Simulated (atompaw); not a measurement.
**Which change was made? (Np, PAW (atompaw))**

Np (Z = 93), PAW, made with atompaw 4.2.0.5 (PBE, scalar-relativistic). Core [Xe] 4f14 5d10, reference 5f4 6s2 6p6 6d1 7s1.5 7p0 (charge +0.5). Waves: 6s (bound); 7s (bound); 6p (bound); 7p (bound, empty); 6d (bound); 6d channel at 0.85 Ry; 5f (bound); 5f channel at 1.65 Ry. Local part: ultrasoft scheme with l = 4 at 0 Ry, radius 2.25 bohr. Core correction: smooth core density matched at 1.80 bohr. Augmentation charge: besselshape compensation charge, radius 2.35 bohr; PAW radius 3.00 bohr; waves and projectors: bloechl.

Cutoffs, loose and tight: the cutoffs (Ry, on a coarse ladder) from which the occupation-weighted sum of valence levels, in a spherical-Bessel basis at the reference potential, stays within 10 and 1 mRy of its value at 400 Ry. They see the waves, projectors and local potential, not the compensation charge or the core.

The base gives: outcome: generated; cutoff, loose: 35 Ry; cutoff, tight: 45 Ry; bound ghosts: none.

(1) After one change the result is: outcome: generated, no UPF (negative core plus compensation charge); cutoff, loose: 50 Ry; cutoff, tight: 70 Ry; bound ghosts: s. Which change was it?
A. local potential ultrasoft scheme with l = 4 at 0 Ry, radius 2.32 bohr
B. local potential ultrasoft scheme with l = 4 at 0 Ry, radius 2.94 bohr
C. local potential ultrasoft scheme with l = 4 at 0 Ry, radius 1.84 bohr
D. local potential ultrasoft scheme with l = 4 at 0 Ry, radius 1.42 bohr

## Answers

(1) C. The others give: local potential ultrasoft scheme with l = 4 at 0 Ry, radius 2.32 bohr → outcome: generated; cutoff, loose: 30 Ry; cutoff, tight: 40 Ry; bound ghosts: none | local potential ultrasoft scheme with l = 4 at 0 Ry, radius 2.94 bohr → outcome: generated; cutoff, loose: 25 Ry; cutoff, tight: 35 Ry; bound ghosts: none | local potential ultrasoft scheme with l = 4 at 0 Ry, radius 1.42 bohr → outcome: failed: atompaw: terminating projector 1000.

Time and hardware: 5 timed runs behind this (1 unconverged or failed) lasted 15 to 17 s of wall time each (median 16 s), on one thread (processor not recorded).
